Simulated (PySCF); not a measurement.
# 17O chemical shifts

PySCF calculation with coordinates at the GFN2-xTB level and GIAO PBE0/pcSseg-1 shieldings; no solvent, equivalent nuclei averaged, one conformer, no relativistic terms.

Shieldings were converted by a linear fit to measured shifts: 17O: δ = 266.70 − 0.911σ (rms 10.7 ppm, 155 shifts, 12.2 ppm with the 3 outliers that the fit left out vs liquid water, solution or neat liquid). Occasional misses reach two or three times the rms, and more in compound classes unlike the fitted ones.

Q: Give the 17O shifts of `CC(=O)c1nnco1`, `N#C[C@H]1C[Si@@H](O[SiH3])C1`, `C=C[Si]1(C=O)[SiH2][SiH2][SiH2]1`.

A: 
```tsv
compound	environment	δ (ppm)
[CH3:1][C:2](=[O:3])[c:4]1[n:5][n:6][cH:7][o:8]1	O3: ketone oxygen	578.9
[CH3:1][C:2](=[O:3])[c:4]1[n:5][n:6][cH:7][o:8]1	O8: aromatic ring oxygen	262.0
N#C[C@H]1C[Si@@H](O[SiH3])C1	oxygen bonded to 2 Si	-5.2
C=C[Si]1(C=O)[SiH2][SiH2][SiH2]1	carbonyl oxygen	832.1
```

Q: Match the shifts 600.1, 567.7, 251.4, 81.8, 5.8, -24.8 ppm to `C#CCC(=O)C#C`, `N#C[C@H]1CC[SiH2]O[SiH2]1`, `C[S@@](=O)C[C@H]1C[C@H]1F`, `O=Cc1snnc1[SiH3]`, `CS(=O)(=O)Cl`, `COc1scpc1[SiH3]`.

A: 600.1: C#CCC(=O)C#C (ketone oxygen); 567.7: O=Cc1snnc1[SiH3] (aldehyde oxygen); 251.4: CS(=O)(=O)Cl (S=O oxygen); 81.8: COc1scpc1[SiH3] (ether oxygen); 5.8: C[S@@](=O)C[C@H]1C[C@H]1F (S=O oxygen); -24.8: N#C[C@H]1CC[SiH2]O[SiH2]1 (oxygen bonded to 2 Si, in a 6-membered ring).

Time and hardware: 9 timed runs behind this (PBE0/pcSseg-1 NMR shielding; inputs of 8 to 18 atoms) needed 11 s to 2.2 min of wall time each (median 41 s), on one thread of various Arm Neoverse and Intel Xeon processors (where recorded). Some hosts were shared, so the times are rough.
